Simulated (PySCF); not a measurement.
PySCF was given this input:
```python
from pyscf import gto, scf, dft

mol = gto.Mole()
mol.atom = '''
    O    -0.00000000   -0.00000000   -1.56412833
    Te    0.00000000    0.00000000    0.24063513
'''
mol.basis = 'def2-svp'
mol.ecp = {'Te': 'def2-svp'}
mol.spin = 2
mol.verbose = 3
mol.build()

mf = dft.UKS(mol)
mf.xc = 'wb97x'
mf.kernel()
```

Problem. What does this run give for the dipole moment, Mulliken (on the basis functions themselves) charges in atom order, HOMO energy, number of basis functions?

Solution. 
The dipole moment comes out as 2.98 D and the Mulliken (on the basis functions themselves) charges in atom order is O1 -0.45, Te2 0.45. The HOMO energy is -9.09 eV. The number of basis functions is 40.

These values belong to the state on which the SCF converged, which isn't shown to be the lowest.
